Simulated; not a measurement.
Problem. Method: scalar-relativistic Kohn-Sham, PBE, spin-polarised, spherical densities, finite nucleus; open shells are filled with parallel spins first (spin-orbit coupling, left out, can overturn this in heavy ions); Fermi nuclear charge, rms radius of each element as measured or else 0.836 A^(1/3) + 0.57 fm; computed with a radial shooting solver on a logarithmic mesh with Libxc functionals. Response by self-consistent Sternheimer equations with the Hartree and adiabatic LDA kernel, the relativistic mass of each level held fixed and spin-orbit coupling left out. For heavy and open-shell atoms this level of theory can miss by tens of per cent. Rank Sm, As+, Ca+, Np+, Pt+, Ra, Co (NIST ground configurations) by static dipole polarisability, largest first.

Solution. Ra 231.7, Sm 185.5, Ca+ 71.27, Np+ 66.71, Co 51.49, As+ 16.65, Pt+ 16.32 bohr^3.

Cost: 7 timed runs behind this took 0.5 to 3.3 s of wall time each (median 1.6 s), on one thread (processor not recorded).
